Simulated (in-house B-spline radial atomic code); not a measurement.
## Removing one electron from Fr VI (Fr5+)

Closed shell [Xe] 4f14 5d10 6s2 (6p1/2)2. Computed with a B-spline radial code for spherical atoms: Koopmans values of Dirac-Hartree-Fock plus a diagonal self-energy, in second order or with its direct term screened (direct RPA, with the hole-particle interaction, or full time-dependent Hartree-Fock), linearised in energy; no-pair Dirac-Coulomb Hamiltonian, finite nucleus. Shifts add to the Koopmans value (the ΔSCF shift is orbital relaxation alone); the final value takes TDHF screening with Breit and QED.

The shells are closed in jj coupling only; the real ground state mixes other jj configurations.

Command:
```bash
python run_mb.py task.json out
```
Settings (nuclear radius in fm, box in bohr, cutoff in hartree; a minus after a letter marks j = l - 1/2):
```
basis_form          2
Z                   87
core_configuration  [Xe] 4f14 5d10 6s2 6p-2
rms_radius          5.6951
mass_number         223
speed_of_light      137.036
box_radius          10.79
lmax                7
intervals           61
virtual_cutoff      30276.0
```

Run time, properties included: 120 s on 1 thread of Intel(R) Xeon(R) 6975P-C (shared host).

Energies in eV:

```json
{"subshell": "6p1/2", "Koopmans": "67.20", "ΔSCF shift": "-0.312", "second order": "?", "direct RPA": "?", "hole-particle": "?", "TDHF": "?", "Breit + QED": "?", "final": "?"}
```

(1) What does the self-energy do to 6p1/2?

Results:

(1) It shifts the removal energy by 1.043 eV in second order, 0.893 with direct RPA, 0.940 with the hole-particle term and 1.000 with TDHF screening (quasi-particle weight 0.975); Breit and QED add -0.101 eV. The final value is 68.10 eV, against 67 ± 2 eV (NIST, tabulated theory).
